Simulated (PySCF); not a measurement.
**Finite-field polarisability of Sn⁻ (tin, charge -1)**

[Kr] 4d10 5s2 5p3, high-spin 4S determinant. Computed with PySCF 2.14 in aug-cc-pVQZ-DK3, with the spin-free X2C one-electron Hamiltonian (Gaussian nucleus). Frozen: [Kr] 4d10. Energy changes in a uniform field (μhartree):

| axis | F (au) | HF | MP2 | CCSD | CCSD(T) |
| --- | --- | --- | --- | --- | --- |
| x | 0.0011 | -105.024 | -104.638 | -106.642 | -107.893 |
| x | 0.0022 | -421.557 | -419.802 | -427.943 | -432.967 |

(1) Derive α along x at CCSD(T) from the two fields.

(2) And the mean polarisability at each level?

The polarisability of an anion needs two sets of diffuse s and p functions; this basis lacks them, so these values show the method and not the converged property.

## Answers

(1) With ΔE = −αF²/2 − γF⁴/24, α = −(16 ΔE(F) − ΔE(2F))/(6F²) = 178.1 bohr³.

(2) HF 173.4, MP2 172.8, CCSD 176.1, CCSD(T) 178.1 bohr³.
